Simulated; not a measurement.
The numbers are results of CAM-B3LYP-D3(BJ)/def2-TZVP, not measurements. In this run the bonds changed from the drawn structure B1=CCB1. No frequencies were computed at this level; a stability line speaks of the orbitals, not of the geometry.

Input:
```yaml
crystal:
  periodic: [false, false, false]
  atoms:
    - { symbol: B, position_ang: [0.207897, -1.316619, 0.30603] }
    - { symbol: C, position_ang: [-1.031816, -0.718282, 0.107939] }
    - { symbol: C, position_ang: [-0.132962, 0.543361, -0.124968] }
    - { symbol: B, position_ang: [1.291357, -0.23709, 0.116957] }
    - { symbol: H, position_ang: [-2.101887, -0.725856, 0.051434] }
    - { symbol: H, position_ang: [-0.347334, 1.328695, 0.603732] }
    - { symbol: H, position_ang: [-0.260947, 0.945906, -1.132689] }
    - { symbol: H, position_ang: [2.375693, 0.179886, 0.071566] }
basis:
  gaussian: { orbitals: def2-tzvp }
hamiltonian:
  xc: cam_b3lyp
  dispersion: d3bj
relax:
  max_steps: 150
```

Output:

```
WARN dft: RAYON_NUM_THREADS=2 ignored (pool sized by the plan → 2); use --threads N
Functional definition: CAM-B3LYP
874 factors; their error is unknown
318 factors; integrals over basis functions are off by at most 1.1e-6 eV
mean field evaluation 1: about -3479.9244 eV, gradient 5.3e1 eV
mean field evaluation 2: about -3476.1870 eV, gradient 6.4e1 eV
mean field evaluation 4: about -3486.6923 eV, gradient 4.2e0 eV
mean field evaluation 8: about -3486.7385 eV, gradient 9.4e-2 eV
mean field evaluation 16: about -3486.7222 eV, gradient 9.3e-5 eV
mean field -3486.72217036 eV, -128.1346763757 hartree, gradient 2.0e-5 eV, S^2 0.000000; 0 other end points of the search recorded, 0 dependent functions left out
reference -3486.72229069 eV, -128.1346807974 hartree; 13, 13 occupied and 135, 135 virtual orbitals, 874 factors
relax step   1: F+E_penalty+E_count = -3486.82573841 eV  Δ(F+E_penalty+E_count) = +0.000e0 eV  max|allowed force component| = 1.442e0 eV/Å  Δτ_max = 0.0000 Å  (30 SCF iters, accepted)
these checks for a lower state are left out or cut short: starts, cluster_reference, orbital_swaps, neighbouring_geometries, increment
874 factors; their error is unknown
318 factors; integrals over basis functions are off by at most 1.1e-6 eV
mean field -3486.79717570 eV, -128.1374327708 hartree, gradient 1.6e-5 eV, S^2 0.000000; 0 other end points of the search recorded, 0 dependent functions left out
reference -3486.79729645 eV, -128.1374372084 hartree; 13, 13 occupied and 135, 135 virtual orbitals, 874 factors
relax step   2: F+E_penalty+E_count = -3486.90005480 eV  Δ(F+E_penalty+E_count) = -7.432e-2 eV  max|allowed force component| = 5.500e-1 eV/Å  Δτ_max = 0.0454 Å  (36 SCF iters, accepted)
these checks for a lower state are left out or cut short: starts, cluster_reference, orbital_swaps, neighbouring_geometries, increment
874 factors; their error is unknown
318 factors; integrals over basis functions are off by at most 1.0e-6 eV
mean field evaluation 32: about -3486.8097 eV, gradient 1.9e-5 eV
mean field -3486.80970496 eV, -128.1378932127 hartree, gradient 1.9e-5 eV, S^2 0.000000; 0 other end points of the search recorded, 0 dependent functions left out
reference -3486.80982576 eV, -128.1378976520 hartree; 13, 13 occupied and 135, 135 virtual orbitals, 874 factors
relax step   3: F+E_penalty+E_count = -3486.91229585 eV  Δ(F+E_penalty+E_count) = -1.224e-2 eV  max|allowed force component| = 3.130e-1 eV/Å  Δτ_max = 0.0265 Å  (36 SCF iters, accepted)
these checks for a lower state are left out or cut short: starts, cluster_reference, orbital_swaps, neighbouring_geometries, increment
874 factors; their error is unknown
318 factors; integrals over basis functions are off by at most 1.0e-6 eV
mean field -3486.81068575 eV, -128.1379292562 hartree, gradient 1.8e-5 eV, S^2 0.000000; 0 other end points of the search recorded, 0 dependent functions left out
reference -3486.81080635 eV, -128.1379336881 hartree; 13, 13 occupied and 135, 135 virtual orbitals, 874 factors
relax step   4: F+E_penalty+E_count = -3486.91317664 eV  Δ(F+E_penalty+E_count) = -8.808e-4 eV  max|allowed force component| = 4.488e-1 eV/Å  Δτ_max = 0.0206 Å  (35 SCF iters, accepted)
these checks for a lower state are left out or cut short: starts, cluster_reference, orbital_swaps, neighbouring_geometries, increment
874 factors; their error is unknown
318 factors; integrals over basis functions are off by at most 1.0e-6 eV
mean field -3486.81303300 eV, -128.1380155158 hartree, gradient 1.8e-5 eV, S^2 0.000000; 0 other end points of the search recorded, 0 dependent functions left out
reference -3486.81315366 eV, -128.1380199502 hartree; 13, 13 occupied and 135, 135 virtual orbitals, 874 factors
relax step   5: F+E_penalty+E_count = -3486.91553962 eV  Δ(F+E_penalty+E_count) = -2.363e-3 eV  max|allowed force component| = 8.797e-2 eV/Å  Δτ_max = 0.0084 Å  (36 SCF iters, accepted)
these checks for a lower state are left out or cut short: starts, cluster_reference, orbital_swaps, neighbouring_geometries, increment
874 factors; their error is unknown
318 factors; integrals over basis functions are off by at most 1.0e-6 eV
mean field -3486.81318562 eV, -128.1380211247 hartree, gradient 1.8e-5 eV, S^2 0.000000; 0 other end points of the search recorded, 0 dependent functions left out
reference -3486.81330625 eV, -128.1380255577 hartree; 13, 13 occupied and 135, 135 virtual orbitals, 874 factors
relax step   6: F+E_penalty+E_count = -3486.91569178 eV  Δ(F+E_penalty+E_count) = -1.522e-4 eV  max|allowed force component| = 5.046e-2 eV/Å  Δτ_max = 0.0058 Å  (36 SCF iters, accepted)
these checks for a lower state are left out or cut short: starts, cluster_reference, orbital_swaps, neighbouring_geometries, increment
874 factors; their error is unknown
318 factors; integrals over basis functions are off by at most 1.0e-6 eV
mean field -3486.81324642 eV, -128.1380233590 hartree, gradient 1.8e-5 eV, S^2 0.000000; 0 other end points of the search recorded, 0 dependent functions left out
reference -3486.81336705 eV, -128.1380277923 hartree; 13, 13 occupied and 135, 135 virtual orbitals, 874 factors
relax step   7: F+E_penalty+E_count = -3486.91575042 eV  Δ(F+E_penalty+E_count) = -5.864e-5 eV  max|allowed force component| = 5.802e-3 eV/Å  Δτ_max = 0.0016 Å  (36 SCF iters, accepted)
874 factors; their error is unknown
318 factors; integrals over basis functions are off by at most 1.0e-6 eV
mean field evaluation 64: about -3486.8132 eV, gradient 2.0e-4 eV
mean field -3486.81324642 eV, -128.1380233590 hartree, gradient 1.8e-5 eV, S^2 0.000000; 1 other end points of the search recorded, 0 dependent functions left out
reference -3486.81336705 eV, -128.1380277923 hartree; 13, 13 occupied and 135, 135 virtual orbitals, 874 factors
Total energy: -3486.91587105 eV, -128.1417947448 hartree
Atom 0 at     0.169636    -1.264523     0.287754 Å, force    -0.001569     0.000306    -0.000230 eV/Å
Atom 1 at    -1.079037    -0.741871     0.110652 Å, force     0.003128     0.000608    -0.000333 eV/Å
Atom 2 at    -0.139663     0.521836    -0.121837 Å, force    -0.001886     0.005643    -0.001478 eV/Å
Atom 3 at     1.306613    -0.201344     0.108732 Å, force     0.005802    -0.001345     0.000659 eV/Å
Atom 4 at    -2.149178    -0.753844     0.060126 Å, force    -0.001663    -0.000714     0.000367 eV/Å
Atom 5 at    -0.301806     1.309413     0.617839 Å, force    -0.000090    -0.002412    -0.002554 eV/Å
Atom 6 at    -0.215446     0.922562    -1.135438 Å, force    -0.000556    -0.001291     0.003416 eV/Å
Atom 7 at     2.408882     0.207772     0.072173 Å, force    -0.003165    -0.000795     0.000153 eV/Å
Dipole moment:    -0.019038     0.224224    -0.050513 e Å
```

Cost: very roughly 50 core-seconds.
